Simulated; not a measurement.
Reaction (ligand exchange at a Zn–S bond): `[CH3][Zn][S][Si](F)(F)F` + PH₃ → `[CH3][Zn][PH2]` + `F[Si](F)(F)S`

Calculated with an electronic-structure code (gas phase, PBE0-D4/def2-TZVP geometries, no zero-point term in ΔE). CCSD(T)/CBS is the MP2 limit (def2-TZVPP, def2-QZVPP) plus CCSD(T) − MP2 in def2-TZVPP, frozen cores. This one scheme is used for every species. Functionals use def2-TZVPP. Scalar relativity is left out up to krypton. Each species was taken in one conformer, which may not be the lowest.

```csv
species,PBE0-D4 energy (Eh)
`[CH3][Zn][S][Si](F)(F)F`,-2806.15234
PH₃,-343.01773
`[CH3][Zn][PH2]`,-2161.46506
`F[Si](F)(F)S`,-987.67810
```

(1) Work out ΔE.

Largest T1 diagnostic among the species: 0.014.

Answers

(1) ΔE = (-2161.46506) + (-987.67810) − (-2806.15234) − (-343.01773) = 0.02691 Eh = +70.7 kJ/mol. CCSD(T)/CBS gives +75.1 kJ/mol.

From BLYP to BHLYP (50 % exact exchange), in def2-TZVPP and without D4, ΔE moves by +12.3 kJ/mol. At CCSD(T), def2-SVP lies +10.9 kJ/mol from the extrapolated value and def2-TZVPP −0.7 kJ/mol. Leaving LDA and LC-ωPBE aside and taking each functional with its dispersion term where it has one, the values, not all of them listed here, spread over 15.1 kJ/mol, from revPBE-D4 to BHLYP-D4.

Wall times of runs on species here (4 to 10 atoms): CCSD(T)/def2-SVP single point (2 runs), 0.2 to 3.4 s each on 2 threads; PBE0-D4/def2-TZVP vibrational analysis (4 runs), 8.5 s to 2.2 min each on 2 threads, plus one NVIDIA H100 GPU for one of the runs. They ran on AMD EPYC 7R13 or Arm Neoverse V1 (where recorded). Some hosts and some GPUs were shared, and the program was a development build.
